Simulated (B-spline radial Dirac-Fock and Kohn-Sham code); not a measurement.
# Kohn-Sham estimates against Dirac-Fock for the levels of Rn³⁺

System: Rn³⁺, [Xe] 4f14 5d10 6s2 6p3.

The density-functional columns are spherical, spin-unpolarised Dirac-Kohn-Sham results without Breit or QED terms: −ε is minus the orbital energy of the initial state and ΔSCF the difference of two total energies. The reference in the last column comes from relaxed Dirac-Fock hole states (ΔSCF) with Breit and QED corrections and a finite nucleus. All numbers are from a radial atomic solver, in eV; a selection of levels is shown. For the 1s level of heavy atoms much of the gap between ΔSCF and the reference is the Breit and QED part, -581.7 eV here; for other levels the error of the functional can be larger.

| level | PBE −ε | PBE ΔSCF | LDA −ε | LDA ΔSCF | Dirac-Fock |
| --- | --- | --- | --- | --- | --- |
| 1s | 98387.1 | 99082.2 | 98312.5 | 99005.0 | 98432.1 |
| 2s | 17925.8 | 18057.7 | 17914.2 | 18046.5 | 18095.2 |
| 2p1/2 | 17257.9 | 17429.6 | 17252.2 | 17424.1 | 17370.3 |
| 2p3/2 | 14507.4 | 14646.1 | 14504.6 | 14643.5 | 14651.4 |
| 3s | 4419.4 | 4460.2 | 4416.4 | 4457.3 | 4523.1 |
| 3p1/2 | 4114.2 | 4158.2 | 4112.9 | 4157.1 | 4197.7 |
| 3p3/2 | 3492.1 | 3530.8 | 3491.6 | 3530.5 | 3576.8 |
| 3d3/2 | 2992.9 | 3039.5 | 2993.1 | 3039.8 | 3054.7 |
| 3d5/2 | 2862.7 | 2907.4 | 2862.9 | 2907.7 | 2926.7 |
| 4s | 1077.4 | 1096.8 | 1075.8 | 1095.3 | 1138.5 |
| 4p1/2 | 942.4 | 961.8 | 941.6 | 961.1 | 994.7 |
| 4p3/2 | 786.0 | 804.1 | 785.2 | 803.3 | 837.4 |
| 4d3/2 | 566.7 | 584.7 | 566.6 | 584.6 | 604.9 |
| 4d5/2 | 537.5 | 555.2 | 537.4 | 555.1 | 575.7 |
| 4f5/2 | 251.3 | 269.1 | 251.7 | 269.5 | 269.9 |
| 4f7/2 | 244.2 | 261.8 | 244.6 | 262.3 | 263.1 |
| 5s | 232.0 | 242.8 | 232.3 | 243.1 | 255.4 |
| 5p3/2 | 150.3 | 160.1 | 150.4 | 160.1 | 168.7 |
| 5d3/2 | 79.81 | 88.59 | 80.00 | 88.78 | 88.16 |
| 5d5/2 | 75.34 | 83.94 | 75.50 | 84.10 | 83.71 |
| 6s | 50.76 | 56.71 | 51.16 | 57.14 | 55.89 |
| 6p | 34.88 | 39.93 | 35.21 | 40.30 | 39.04 |

Question: Order the estimates of the K (1s) level by their distance from the Dirac-Fock value, nearest first.
A. PBE −ε
B. PBE ΔSCF
C. LDA ΔSCF
D. LDA −ε

Answer: A (45.0 eV), D (119.6 eV), C (572.8 eV), B (650.0 eV).

An eigenvalue near the reference for a deep level is a cancellation of errors: it lacks relaxation, carries self-interaction and omits Breit and QED terms.

Values without a named source are computed, but for edge energies of neutral atoms, which are taken from tables.

Run time: one of the runs behind this took 12 s (wall time) on one thread of Intel Xeon 6975P-C (Granite Rapids). The host was shared with other jobs.
